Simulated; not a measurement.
Reactions of C8H18O, SMILES `CCCCCCCCO`.

Program: an electronic-structure code. Geometries: PBE0-D4/def2-TZVP. ΔE: electronic, gas phase. CCSD(T)/CBS adds triple-zeta CCSD(T) − MP2 to the extrapolated MP2 energy (def2 sets, frozen cores). This one scheme is used for every species. One conformer a species, not always the lowest.

(1) Order these by ΔE at CCSD(T)/CBS, lowest first. (Best estimate.)
A. `CCCCCCCCO` + `C[NH][AlH][F]` → `C[N](C)[AlH][F]` + `CCCCCCCO`
B. `CCCCCCCCO` + `N#CCC#N` → `CCCCCC(C#N)C#N` + `CCCO`
C. `CCCCCCCCO` + `COC=O` → `COC(=O)CCO` + `CCCCCC`
D. `CCCCCCCCO` + `NBCl` → `OCNBCl` + `CCCCCCC`
E. `CCCCCCCCO` + H₂O → `OCCCO` + `CCCCC`
F. `CCCCCCCCO` + H–F → `CCCF` + `CCCCCO`

Largest T1 diagnostic: 0.015, for `COC=O`.

Results:

(1) C (-0.39 eV), B (-0.16 eV), D (+0.16 eV), A (+0.30 eV), F (+0.43 eV), E (+0.52 eV).

Wall-clock times of runs on species here: PBE0-D4/def2-TZVP vibrational analysis (10 runs), 0.8 s to 2.9 min each. They ran on 2 to 4 threads of various Arm Neoverse and Intel Xeon processors (where recorded). Some shared hosts; development build.
